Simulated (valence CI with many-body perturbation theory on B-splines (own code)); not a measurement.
# Hyperfine factors and g values of Fl11+

Method: relativistic CI+MBPT: three valence electrons over a frozen Dirac-Fock core [Rn] 5f14, radial functions for each j: 7 s, 7 p, 8 d, 6 f, 4 g, 1 h, with the one-electron correlation potential Σ1 (screened to all orders), the two-electron term Σ2, the three-electron term Σ3, Breit, model QED; selected single and double excitations, second order for the rest, scaled by the run's own slope (own B-spline code, finite nucleus).

No measured spectrum was set against this ion. As an estimate, terms of the open shell hold to 2 to 4 % of their energy, and close levels can change places. Excitations out of the core, of the other parity, are not computed and may begin above about 43.2 eV (a cautious bound); beyond it only levels of the ground parity were kept, without lifetimes. The start configuration was taken from a lighter ion of the sequence.

A/g_I is the dipole constant over the nuclear g factor μ/I (μ in nuclear magnetons, uniformly magnetised nucleus), B/Q the quadrupole constant per barn. Both hold the static response of the core; the bare values leave it out. Large factors of s and p1/2 electrons are usually good to 5 to 10 %; those of open d and f shells near neutrality can be off by tens of per cent, and small factors of p3/2, d and f electrons come from cancelling terms and can be off by a factor of two or in sign, in half-filled shells by more. B is blank for J = 1/2, where it vanishes, and for nearly pure S terms. Energies count from the lowest level.

Levels are named by their leading jj configuration (3d3/2^4 stands for four electrons in 3d with j = 3/2), which in mixed levels can hold well under half, so a name can repeat and another be missing. Letters in brackets count levels of one name in rising energy.

```tsv
Level	E (eV)	g	A/g_I (MHz)	A/g_I bare	B/Q (MHz/b)	B/Q bare
(6d3/2^3) J=3/2	0.000	0.693	6450	6350	-5200	-4700
(6d3/2^2 6d5/2) J=5/2 [a]	5.152	1.056	1630	3540	-2920	-2840
(6d3/2^2 6d5/2) J=3/2	5.909	1.203	-1160	2510	-623	-556
(6d3/2^2 6d5/2) J=7/2	6.474	1.060	1280	3760	1650	906
(6d3/2^2 6d5/2) J=1/2	6.542	1.823	-8100	-2920		
(6d3/2^2 6d5/2) J=9/2	6.616	1.053	1340	4060	5040	3570
(6d3/2^2 6d5/2) J=5/2 [b]	9.360	1.300	-2190	2090	8030	6430
(6d3/2 6d5/2^2) J=7/2 [a]	11.555	1.107	977	2730	-852	-786
(6d3/2 6d5/2^2) J=9/2	12.150	1.142	281	2910	1320	663
(6d3/2 6d5/2^2) J=3/2 [a]	12.667	1.143	-582	2850	-5000	-4250
(6d3/2 6d5/2^2) J=1/2	12.855	1.512	-2650	-458		
(6d3/2 6d5/2^2) J=5/2 [a]	13.360	1.250	-510	930	6460	5660
(6d3/2 6d5/2^2) J=11/2	13.442	1.090	1010	3360	10800	9270
(6d3/2 6d5/2^2) J=5/2 [b]	14.229	1.110	1750	4690	-2010	-1770
(6d3/2 6d5/2^2) J=7/2 [b]	14.456	1.101	630	3340	2440	2240
(6d3/2 6d5/2^2) J=3/2 [b]	16.706	0.954	2290	5250	6110	5280
(6d5/2^3) J=9/2	18.468	1.157	527	2470	879	877
(6d5/2^3) J=3/2	20.105	1.070	1090	2310	980	1120
(6d5/2^3) J=5/2	21.501	1.168	501	2680	728	826
(6d3/2^2 7s) J=3/2	23.397	0.488	-89300	-80600	80.6	133
(6d3/2^2 7s) J=5/2	24.224	1.041	91200	86200	90.9	62.5
(6d3/2^2 7s) J=1/2	26.636	2.280	446000	416000		
(6d3/2 6d5/2 7s) J=7/2 [a]	29.457	1.223	62100	59400	1980	1230
(6d3/2 6d5/2 7s) J=5/2 [a]	30.086	1.121	-11300	-8130	453	-191
(6d3/2 6d5/2 7s) J=3/2 [a]	30.811	1.580	79100	74700	4160	3290
(6d3/2 6d5/2 7s) J=9/2	31.322	1.209	54100	52400	10700	8790
(6d3/2 6d5/2 7s) J=5/2 [b]	31.337	1.182	46900	45300	-1770	-1710
(6d3/2 6d5/2 7s) J=3/2 [b]	32.200	1.066	-17600	-14600	-3730	-3440
(6d3/2 6d5/2 7s) J=7/2 [b]	32.247	0.959	-45300	-39200	10700	9340
(6d3/2 6d5/2 7s) J=1/2	32.887	1.131	-131000	-121000		
(6d5/2^2 7s) J=9/2	36.476	1.235	54600	51600	6690	5820
(6d5/2^2 7s) J=5/2	37.594	1.340	95800	89900	-3380	-2820
(6d5/2^2 7s) J=7/2	37.903	1.086	-50400	-44600	5300	4410
(6d5/2^2 7s) J=3/2	38.798	1.130	-91200	-80700	-2750	-2530
(6d3/2^2 7p1/2) J=5/2	39.174	0.744	40800	38900	193	140
(6d3/2^2 7p1/2) J=3/2	40.581	0.773	-28100	-24400	327	387
(6d5/2^2 7s) J=1/2	41.181	1.925	476000	439000		
(6d3/2^2 7p1/2) J=1/2	42.554	0.670	177000	164000		
(6d3/2 7s^2) J=3/2	50.221	0.799	2140	4710	6170	5830
(6d5/2 7s^2) J=5/2	56.678	1.200	2360	3660	6470	5280
```

The calculation behind this needed 1.9 min (wall time) on one thread of Intel Xeon at 2.3 GHz. The host was shared with other jobs.
